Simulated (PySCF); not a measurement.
A PySCF script (with the pyscf-properties extension) for the NMR shieldings of SMILES [GeH2]1[O][CH2][GeH2]1, CH6Ge2O, on a GFN2-xTB geometry:

```python
import basis_set_exchange as bse
import numpy as np
from pyscf import gto, dft
from pyscf.prop import nmr

atoms = """
C     0.216114    1.257645    0.163382
O    -1.131003    0.823794    0.206762
Ge   -1.181337   -0.975104   -0.048827
Ge    1.189661   -0.474405   -0.167321
H     0.478370    1.742882    1.109537
H     0.340169    1.998861   -0.633281
H    -2.109660   -1.232276   -1.239318
H    -1.916013   -1.577708    1.151823
H     2.158350   -0.953004    0.908754
H     1.964231   -0.606030   -1.474039
"""
names = dict.fromkeys(["C", "O", "Ge", "H"], "pcSseg-1")
basis = {el: gto.basis.parse(bse.get_basis(n, elements=[el], fmt="nwchem")) for el, n in names.items()}
mol = gto.M(atom=atoms, basis=basis, charge=0, verbose=0)
mf = dft.RKS(mol, xc="PBE0")
mf.grids.level = 2
mf.grids.alignment = dft.numint.BLKSIZE   # the property module wants whole blocks of grid points
mf.conv_tol = 1e-9
mf.kernel()

calc = nmr.RKS(mf)   # GIAO
C = mf.mo_coeff
Co = C[:, mf.mo_occ > 0]
resp = mf.gen_response(singlet=True, hermi=2)
def vind(x):   # induced exchange potential for any number of trial vectors
    d = np.einsum("pi,xij,qj->xpq", C, 2 * x.reshape(-1, C.shape[1], Co.shape[1]), Co, optimize=True)
    return np.einsum("xpq,pi,qj->xij", resp(d - d.transpose(0, 2, 1)), C, Co, optimize=True).ravel()
mo1, _ = nmr.rhf.solve_mo1(calc, with_cphf=vind)
sigma = calc.kernel(mo1)
for i, s in enumerate(sigma):   # ppm
    w = np.linalg.eigvalsh((s + s.T) / 2)
    print("%2d %-2s iso %8.1f  s11 %8.1f  s22 %8.1f  s33 %8.1f" % (i, mol.atom_pure_symbol(i), w.mean(), *w))
```

Q: Give the expected output.

A: 
```
 0 C  iso    112.0  s11     53.1  s22    102.6  s33    180.3
 1 O  iso    272.3  s11    181.3  s22    223.0  s33    412.6
 2 Ge iso   1281.2  s11   1053.1  s22   1189.2  s33   1601.2
 3 Ge iso   1423.6  s11   1190.9  s22   1402.2  s33   1677.6
 4 H  iso     26.5  s11     21.5  s22     25.7  s33     32.3
 5 H  iso     26.5  s11     21.5  s22     25.7  s33     32.3
 6 H  iso     25.3  s11     19.4  s22     21.0  s33     35.5
 7 H  iso     25.3  s11     19.4  s22     21.1  s33     35.5
 8 H  iso     26.1  s11     20.7  s22     21.0  s33     36.4
 9 H  iso     26.1  s11     20.7  s22     21.1  s33     36.4
```

These numbers come from an equivalent density-fitted implementation of the same equations, which agrees with the script to about 0.01 ppm for H and up to a few tenths of a ppm for heavy atoms, so last digits may differ.

Relativistic effects, spin–orbit coupling among them, are left out; they matter for Ge and for the light atoms bonded to it.

Size and cost of the density-fitted run: 146 basis functions, 33 s wall time on 1 thread of an Arm Neoverse N1, shared host; peak memory 0.73 GiB.
